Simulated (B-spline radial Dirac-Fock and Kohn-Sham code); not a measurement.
Sg⁶⁺: non-radiative channels of the M2 vacancy

System: Sg⁶⁺, configuration 1s2 2s2 2p6 3s2 3p6 3d10 4s2 4p6 4d10 4f14 5s2 5p6 5d10 5f14 6s2 6p6 (predicted ground configuration).

Method: one-electron (LDA, Dirac) transition rates at Dirac-Fock energies. Computed with a radial B-spline solver. Kinetic energies are configuration averages from the vacuum level; the two-hole energies are estimated from single-hole states.

| transition | kinetic energy (eV) | width (meV) | share (%) |
| --- | --- | --- | --- |
| M2-M4N1 | 25.56 | 821 | 4.8 |
| M2-M4N2 | 250.6 | 877 | 5.1 |
| M2-M3N4 | 414.0 | 222 | 1.3 |
| M2-M3N5 | 507.0 | 335 | 2.0 |
| M2-M5N2 | 591.7 | 985 | 5.8 |
| M2-M4N3 | 789.3 | 328 | 1.9 |
| M2-M3N6 | 964.1 | 439 | 2.6 |
| M2-M3N7 | 991.6 | 323 | 1.9 |
| M2-M4N4 | 1138.7 | 276 | 1.6 |
| M2-M4N5 | 1229.0 | 648 | 3.8 |
| M2-M4N6 | 1690.5 | 2610 | 15.3 |
| M2-M4N7 | 1714.1 | 4160 | 24.4 |
| M2-M4O1 | 1899.7 | 224 | 1.3 |
| M2-M4O6 | 2482.0 | 303 | 1.8 |
| M2-M4O7 | 2485.6 | 502 | 2.9 |
| M2-N2N5 | 4654.9 | 265 | 1.6 |

Coster-Kronig rates are the weakest part of this model and often come out 1.5 to 2.5 times too large. The listed channels hold 78 % of the non-radiative rate. Summed by principal shells, of 17.1 eV in all: MMN 74.3 %, MMO 12.5 %, MNN 8.5 %, MNO 3.1 %, MMP 1.0 %, MNP 0.3 %.
